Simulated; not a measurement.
Compare A (`BCS[SiH2][SiH3]`) with its isomer B (`B[SiH](S)[SiH2]C`).

Calculated with an electronic-structure code (gas phase, PBE0-D4/def2-TZVP geometries, no zero-point term in ΔE). CCSD(T)/CBS is the MP2 limit (def2-TZVPP, def2-QZVPP) plus CCSD(T) − MP2 in def2-TZVPP, frozen cores. Functionals use def2-TZVPP. B3LYP here is the variant with VWN-RPA as its local correlation; programs differ in this. One conformer a species, not always the lowest.

A:

Z-matrix (Å, degrees):
```
C
S 1 1.818
B 1 1.553 2 114.6
H 1 1.100 2 110.7 3 120.4
H 1 1.098 2 110.6 3 -123.8
Si 2 2.133 1 100.1 3 -178.7
H 3 1.195 1 122.6 2 4.4
H 3 1.197 1 117.7 2 -176.5
Si 6 2.342 2 111.2 1 65.6
H 6 1.492 2 110.3 1 -56.5
H 6 1.487 2 105.9 1 -174.4
H 9 1.487 6 109.8 2 65.8
H 9 1.489 6 111.3 2 -173.2
H 9 1.490 6 110.1 2 -53.4
```

B:

Z-matrix (Å, degrees):
```
Si
S 1 2.161
Si 1 2.361 2 108.6
B 1 1.987 2 114.9 3 117.3
H 1 1.488 2 104.4 3 -116.3
H 2 1.344 1 94.3 3 -75.8
C 3 1.876 1 109.7 2 49.0
H 3 1.490 1 107.7 2 -71.3
H 3 1.492 1 110.6 2 171.1
H 4 1.197 1 121.2 2 -31.1
H 4 1.196 1 120.5 2 155.6
H 7 1.092 3 111.1 1 63.0
H 7 1.092 3 110.2 1 -57.0
H 7 1.092 3 110.8 1 -176.7
```

Problem. Which is lower in electronic energy at CCSD(T)/CBS, and by how much? (Estimate.)

Solution. Computed: B, by 8.2 kcal/mol.

Problem. Give E(B) − E(A) in kcal/mol with B3LYP-D4, MP2/def2-TZVPP, B2PLYP, CCSD/def2-TZVPP, B3LYP, r2SCAN-D4, PBE0-D4. (Best estimate.)

Solution. Computed: B3LYP-D4 -8.0, MP2/def2-TZVPP -7.7, B2PLYP -7.7, CCSD/def2-TZVPP -8.4, B3LYP -7.8, r2SCAN-D4 -9.4, PBE0-D4 -9.2. None reverses the order clearly.

Largest T1 diagnostic: 0.013.

In def2-TZVPP, CCSD(T) changes the Hartree–Fock value by −2.6 kcal/mol (the triples alone add −0.1 kcal/mol) and MP2 changes it by −1.7 kcal/mol.

Wall-clock times of runs on species here (14 atoms): PBE0-D4/def2-TZVPP single point (2 runs), 5.5 s each; r2SCAN-D4/def2-TZVPP single point (2 runs), 7 to 8 s each; B3LYP-D4/def2-TZVPP single point (2 runs), 8.5 to 9.5 s each; PBE0-D4/def2-TZVP relaxation (2 runs), 46 to 64 s each; PBE0-D4/def2-TZVP vibrational analysis, 4.6 min; CCSD(T)/def2-TZVPP single point (2 runs), 14 to 19 min each. They ran on 4 threads of Arm Neoverse V1. The hosts were shared, so the times are rough. The program was a development build.
